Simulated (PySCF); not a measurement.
This PySCF input asks for the NMR shieldings of SMILES C[SiH2][Si@@H](Br)c1cccs1, C5H9BrSSi2; the geometry comes from GFN2-xTB.

```python
import basis_set_exchange as bse
import numpy as np
from pyscf import gto, dft
from pyscf.prop import nmr

atoms = """
C     2.273683   -0.614130    0.763191
Si    2.497204    0.312016   -0.876084
Si    0.429833    1.092093   -1.595286
Br    0.007547    0.410951   -3.695123
C    -1.024766    0.435654   -0.615774
C    -2.026872   -0.423052   -0.961000
C    -2.910572   -0.712388    0.100355
C    -2.570440   -0.075334    1.249349
S    -1.165725    0.892227    1.056381
H     1.622988   -1.477686    0.648850
H     1.835655    0.027625    1.523768
H     3.226944   -0.969763    1.142828
H     3.099886   -0.583547   -1.870589
H     3.398130    1.456260   -0.686811
H     0.247528    2.541194   -1.723534
H    -2.133214   -0.832625   -1.950397
H    -3.760120   -1.365051    0.008870
H    -3.056446   -0.108126    2.204589
"""
names = dict.fromkeys(["C", "Si", "Br", "S", "H"], "pcSseg-1")
basis = {el: gto.basis.parse(bse.get_basis(n, elements=[el], fmt="nwchem")) for el, n in names.items()}
mol = gto.M(atom=atoms, basis=basis, charge=0, verbose=0)
mf = dft.RKS(mol, xc="PBE0")
mf.grids.level = 2
mf.grids.alignment = dft.numint.BLKSIZE   # the property module wants whole blocks of grid points
mf.conv_tol = 1e-9
mf.kernel()

calc = nmr.RKS(mf)   # GIAO
C = mf.mo_coeff
Co = C[:, mf.mo_occ > 0]
resp = mf.gen_response(singlet=True, hermi=2)
def vind(x):   # induced exchange potential for any number of trial vectors
    d = np.einsum("pi,xij,qj->xpq", C, 2 * x.reshape(-1, C.shape[1], Co.shape[1]), Co, optimize=True)
    return np.einsum("xpq,pi,qj->xij", resp(d - d.transpose(0, 2, 1)), C, Co, optimize=True).ravel()
mo1, _ = nmr.rhf.solve_mo1(calc, with_cphf=vind)
sigma = calc.kernel(mo1)
for i, s in enumerate(sigma):   # ppm
    print("%2d %-2s %9.2f" % (i, mol.atom_pure_symbol(i), np.trace(s) / 3))
```

Task: What are the results?

Result: 
```
 0 C     195.85
 1 Si    419.48
 2 Si    361.91
 3 Br   2758.31
 4 C      46.32
 5 C      44.64
 6 C      54.68
 7 C      43.67
 8 S     252.65
 9 H      31.87
10 H      31.45
11 H      31.41
12 H      27.66
13 H      27.54
14 H      25.50
15 H      23.88
16 H      24.30
17 H      24.01
```

These numbers come from an equivalent density-fitted implementation of the same equations, which agrees with the script to about 0.01 ppm for H and up to a few tenths of a ppm for heavy atoms, so last digits may differ.

Relativistic effects, spin–orbit coupling among them, are left out; they matter for Br and for the light atoms bonded to it.

Size and cost of the density-fitted run: 243 basis functions, 75 s wall time on 1 thread of an Arm Neoverse V1, shared host; peak memory 1.1 GiB.
